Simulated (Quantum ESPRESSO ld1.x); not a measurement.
Mn XI, configuration [Ne] 3s2 3p3 (the NIST ground configuration). All-electron calculation, scalar-relativistic Kohn-Sham, LDA (Slater exchange, Perdew-Zunger correlation), spin-polarised, spherical densities, point nucleus; open shells are filled with parallel spins first. Program: ld1.x of Quantum ESPRESSO 7.5.

Unscreened Slater integrals over Kohn-Sham orbitals (cm^-1). They are taken over the spin-up orbitals.

integral,value
"F0(3p,3p)",260810
"F2(3p,3p)",132530
"F0(3p,3s)",260960
"G1(3p,3s)",173070
"F0(3p,2p)",348540
"F2(3p,2p)",79173
"G0(3p,2p)",32126
"G2(3p,2p)",34086
"F0(3p,2s)",340250
"G1(3p,2s)",24911
"F0(3s,3s)",261480
"F0(3s,2p)",344290
"G1(3s,2p)",32504
"F0(3s,2s)",338270
"G0(3s,2s)",25874
"F0(2p,2p)",815700
"F2(2p,2p)",384030
"F0(2p,2s)",753020
"G1(2p,2s)",435260
"F0(2s,2s)",712460

Derived for the open shells (J is the average intra-shell exchange parameter used in DFT+U). 3p: J = F2/5 = 26510 cm^-1.

Cost: the run behind this took 1.3 s on one thread (processor not recorded).
